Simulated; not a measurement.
Neutral rutherfordium, 104 electrons, occupied as [Rn] 5f14 6d2 7s2 (the NIST ground configuration). All-electron calculation, Dirac Kohn-Sham, PBE, spin-unpolarised, spherical densities, finite nucleus; open shells fill j = l - 1/2 first; Fermi nuclear charge, rms radius 5.95 fm (estimated from 0.836 A^(1/3) + 0.57 fm). Program: a radial shooting solver on a logarithmic mesh with Libxc functionals.

Unscreened Slater integrals over Kohn-Sham orbitals (cm^-1). Large and small components are both included. Empty in this configuration: 7p1/2.

integral,value
"F0(6d3/2,6d3/2)",74308
"F2(6d3/2,6d3/2)",36671
"F0(6d3/2,7s1/2)",64878
"G2(6d3/2,7s1/2)",25995
"F0(6d3/2,5f7/2)",97849
"F2(6d3/2,5f7/2)",26286
"G3(6d3/2,5f7/2)",9689.2
"G5(6d3/2,5f7/2)",7312.0
"F0(6d3/2,5f5/2)",98169
"F2(6d3/2,5f5/2)",25471
"G1(6d3/2,5f5/2)",11526
"G3(6d3/2,5f5/2)",8888.1
"F0(6d3/2,7p1/2)",52066
"G1(6d3/2,7p1/2)",19865
"F0(7s1/2,7s1/2)",59789
"F0(7s1/2,5f7/2)",76772
"G3(7s1/2,5f7/2)",3324.2
"F0(7s1/2,5f5/2)",76935
"G3(7s1/2,5f5/2)",3115.4
"F0(7s1/2,7p1/2)",49780
"G1(7s1/2,7p1/2)",30377
"F0(5f7/2,5f7/2)",208190
"F2(5f7/2,5f7/2)",103320
"F4(5f7/2,5f7/2)",67660
"F6(5f7/2,5f7/2)",49786
"F0(5f7/2,5f5/2)",211400
"F2(5f7/2,5f5/2)",105010
"F4(5f7/2,5f5/2)",68818
"G2(5f7/2,5f5/2)",104780
"G4(5f7/2,5f5/2)",68699
"G6(5f7/2,5f5/2)",50578
"F0(5f7/2,7p1/2)",57621
"G4(5f7/2,7p1/2)",1473.3
"F0(5f5/2,5f5/2)",214770
"F2(5f5/2,5f5/2)",106880
"F4(5f5/2,5f5/2)",70126
"F0(5f5/2,7p1/2)",57696
"G2(5f5/2,7p1/2)",1579.3
"F0(7p1/2,7p1/2)",43737

Run time: the calculation behind this took 0.25 s of wall time on one thread (processor not recorded).
